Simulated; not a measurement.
Q: Species: Bh III. Configuration: [Hg] 5f14 6p5 6d4 7s1 7d1 (not the ground configuration). All-electron calculation, Dirac Kohn-Sham, PBE, spin-unpolarised, spherical densities, finite nucleus; open shells fill j = l - 1/2 first; Fermi nuclear charge, rms radius 5.97 fm (estimated from 0.836 A^(1/3) + 0.57 fm). Program: a radial shooting solver on a logarithmic mesh with Libxc functionals. Some entries of the table are withheld. Estimate them.

orbital,occ.,eigenvalue (hartree),r(max) (bohr),<r^2> (bohr^2)
1s1/2,2,-6220.697,0.005945,0.0001652
2s1/2,2,-1236.968,0.03779,0.002367
2p1/2,2,-1202.420,(1),0.001554
2p3/2,4,-894.0748,(2),0.002704
3s1/2,2,-327.5515,0.1081,0.01551
3p1/2,2,-310.9365,0.09875,(3)
3p3/2,4,-237.1753,0.1204,(4)
3d3/2,4,-211.1198,0.09142,0.01443
3d5/2,6,-197.8052,0.09685,0.01597
4s1/2,2,-91.54999,0.2393,0.07005
4p1/2,2,-83.56425,0.2338,0.06836
4p3/2,4,-62.94630,0.2739,0.09293
4d3/2,4,-50.45582,0.2601,0.08905
4d5/2,6,-46.96931,0.2707,0.09623
4f5/2,6,-30.53210,0.2230,0.08406
4f7/2,8,-29.52713,0.2275,0.08727
5s1/2,2,-23.15250,0.4805,0.2769
5p1/2,2,-19.69042,0.4868,0.2902
5p3/2,4,-14.02550,0.5641,0.3934
5d3/2,4,(5),0.5883,0.4566
5d5/2,6,(6),0.6112,0.4957
6s1/2,2,-4.51068,0.9772,1.233
6p1/2,2,-3.35985,1.038,1.452
5f5/2,6,-2.36072,0.6802,0.7859
6p3/2,3,-2.31657,1.238,2.120
5f7/2,8,-2.20958,0.6942,0.8282
6d3/2,4,-1.03907,1.534,3.762
7s1/2,1,-0.98083,2.240,6.814
6d5/2,0,-0.95610,1.617,4.196
7d3/2,1,-0.32252,4.574,27.48
7d5/2,0,-0.31142,4.751,29.35

A: 
(1) 2p1/2 r(max) (bohr): 0.02538
(2) 2p3/2 r(max) (bohr): 0.03652
(3) 3p1/2 <r^2> (bohr^2): 0.01364
(4) 3p3/2 <r^2> (bohr^2): 0.01962
(5) 5d3/2 eigenvalue (hartree): -8.97293
(6) 5d5/2 eigenvalue (hartree): -8.15205

Time and hardware: the calculation behind this took 0.22 s of wall time on one thread of Arm Neoverse V2. The host was shared with other jobs, which can slow a run.
